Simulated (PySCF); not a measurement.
Isomers of C7H9N. Method used: TDDFT wB97X-D/def2-SVPD, vertical, gas phase, core orbitals frozen in the response in PySCF. Geometries: GFN2-xTB; one conformer of each isolated species. Triplets are in the Tamm–Dancoff approximation. 'Strongest' means the level of largest summed f among the lowest 8 singlets; it needn't be the same kind of state in each.

Question: Rank by computed energy of the strongest computed level, highest first.
A. `NCC1=C[C@@H]2[C@@H]3[C@H]1[C@H]23`
B. `CC(C#N)=C1CCC1`
C. `NCc1ccccc1`
D. `CCC1=CC=NC=C1`

Answer: D (7.30 eV), C (7.18 eV), B (5.97 eV), A (5.62 eV).

```json
{"SMILES": "CCc1ccncc1", "strongest (eV)": "7.30", "S1 (eV)": "5.15", "α (au)": "85.5", "gap (eV)": "10.28", "first f ≥ 0.01 (nm)": "218", "S1 mainly": "H→L (96%)"}
{"SMILES": "NCc1ccccc1", "strongest (eV)": "7.18", "S1 (eV)": "5.46", "α (au)": "88.0", "gap (eV)": "10.00", "first f ≥ 0.01 (nm)": "206", "S1 mainly": "H→L (47%)"}
{"SMILES": "CC(C#N)=C1CCC1", "strongest (eV)": "5.97", "S1 (eV)": "5.97", "α (au)": "86.0", "gap (eV)": "9.77", "first f ≥ 0.01 (nm)": "208", "S1 mainly": "H→L (95%)"}
{"SMILES": "NCC1=C[C@@H]2[C@@H]3[C@H]1[C@H]23", "strongest (eV)": "5.62", "S1 (eV)": "5.62", "α (au)": "80.5", "gap (eV)": "9.94", "first f ≥ 0.01 (nm)": "221", "S1 mainly": "H→L (92%)"}
```

H and L stand for HOMO and LUMO.

Cost: 4 timed runs behind this (TDDFT wB97X-D/def2-SVPD; inputs of 17 atoms) took 35 to 91 s of wall time each, on one thread of Arm Neoverse V2 (where recorded). Some hosts were shared, so the times are rough.
